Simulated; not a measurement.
SiMeF3 (CH3F3Si). The state is a singlet with charge 0. Geometry PBE0-D4/def2-SVP.

```xyz
8

C    -0.671    0.728   -0.106
F     1.831   -0.402   -0.871
F    -0.053   -2.050   -0.260
F     1.124   -0.695    1.590
Si    0.563   -0.611    0.089
H    -1.537    0.553    0.550
H    -1.028    0.775   -1.146
H    -0.229    1.701    0.153
```

HSE06 is defined as in plane-wave codes, on full-range PBE exchange.

(1) Estimate the orbital energies around the gap (eV) with HF/STO-3G, PBE-D4/def2-SVP, r2SCAN-D4/def2-TZVP, PBE0-D4/def2-TZVP, HSE06-D4/def2-TZVP.

Answers

(1) 
| orbital | HF/STO-3G | PBE-D4/def2-SVP | r2SCAN-D4/def2-TZVP | PBE0-D4/def2-TZVP | HSE06-D4/def2-TZVP |
| --- | --- | --- | --- | --- | --- |
| HOMO−9 | -15.18 | -11.96 | -12.82 | -14.43 | -14.02 |
| HOMO−8 | -14.69 | -11.29 | -12.02 | -13.65 | -13.22 |
| HOMO−7 | -13.83 | -10.60 | -11.37 | -12.99 | -12.57 |
| HOMO−6 | -13.83 | -10.60 | -11.37 | -12.99 | -12.57 |
| HOMO−5 | -12.16 | -10.43 | -11.21 | -12.60 | -12.18 |
| HOMO−4 | -12.16 | -10.43 | -11.21 | -12.60 | -12.18 |
| HOMO−3 | -11.89 | -9.65 | -10.48 | -11.92 | -11.50 |
| HOMO−2 | -11.38 | -9.65 | -10.48 | -11.88 | -11.47 |
| HOMO−1 | -11.38 | -9.40 | -10.32 | -11.88 | -11.47 |
| HOMO | -10.45 | -8.76 | -9.33 | -10.53 | -10.12 |
| LUMO | 12.47 | 0.32 | 0.65 | 0.76 | 0.39 |
| LUMO+1 | 14.05 | 1.36 | 1.39 | 1.83 | 1.45 |
| LUMO+2 | 14.05 | 1.36 | 1.39 | 1.83 | 1.45 |
| LUMO+3 | 16.52 | 1.90 | 2.03 | 2.15 | 1.78 |
| LUMO+4 | 19.44 | 2.57 | 2.78 | 2.68 | 2.32 |
| LUMO+5 | 19.44 | 2.58 | 2.78 | 2.69 | 2.32 |

Timing: 5 timed runs behind this (inputs of 8 atoms) took 0.1 to 1.7 s of wall time each (median 1.3 s), on 2 threads of AMD EPYC 9R45. Of these: PBE-D4/def2-SVP single point, 0.5 s; PBE0-D4/def2-TZVP single point, 1.3 s; r2SCAN-D4/def2-TZVP single point, 1.7 s. Launch command: `dft run in.yaml --threads 2 --pin off --events-out ev --progress --plain --max-ram 4352MiB`. Each time covers all that its run computed. The hosts were shared with other jobs. The program was a development build.
